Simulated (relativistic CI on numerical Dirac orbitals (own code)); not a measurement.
# Np6+: M4,5 absorption edge

Computed with this model: Dirac-Coulomb-Breit CI, separate exchange-only KLI orbitals for each configuration, model QED (radiative potential, 1s self-energy scaled to tabulated hydrogen-like ionisation energies), multiplet model of core-to-valence dipole absorption, unscaled Slater integrals; configurations [Rn] 5f → [Ar] 3d9 4s2 4p6 4d10 4f14 5s2 5p6 5d10 5f2 6s2 6p6; 300 K; Lorentzian 3 eV and Gaussian 0.5 eV FWHM. Energies are those of the free ion, without screening or charge transfer. The branching ratio is the share of the lower-energy edge in the whole absorption, uncertain by about 0.02 where the edges overlap. S is read from ⟨S²⟩ = S(S + 1).

free ion: ground-state S = 0.50, centroid 3738.86 eV, branching ratio 0.649. Peaks (eV, height): 3675.0 (100), 3857.0 (51).

The statistical ratio of this edge is 3/5 = 0.600. Values above it arise where the holes sit mainly in the j = l + 1/2 valence subshell or the ground state has high spin; values below it where core-valence Coulomb terms move weight to the upper edge, as in nearly empty shells. At deep edges of heavy elements the radial integrals of the two core levels differ, which raises the baseline.

Strongest unbroadened transitions for free ion:

| Energy (eV) | Relative strength |
| --- | --- |
| 3672.66 | 5.6 |
| 3672.87 | 7.5 |
| 3673.71 | 5.5 |
| 3673.84 | 49.0 |
| 3674.43 | 18.4 |
| 3674.74 | 9.9 |
| 3675.26 | 100.0 |
| 3675.41 | 30.1 |
| 3675.83 | 22.1 |
| 3855.87 | 21.4 |
| 3856.50 | 13.5 |
| 3856.52 | 8.0 |
| 3856.84 | 4.9 |
| 3857.24 | 9.7 |
| 3857.33 | 42.3 |
| 3857.56 | 5.5 |
| 3858.83 | 6.5 |
| 3859.17 | 11.5 |
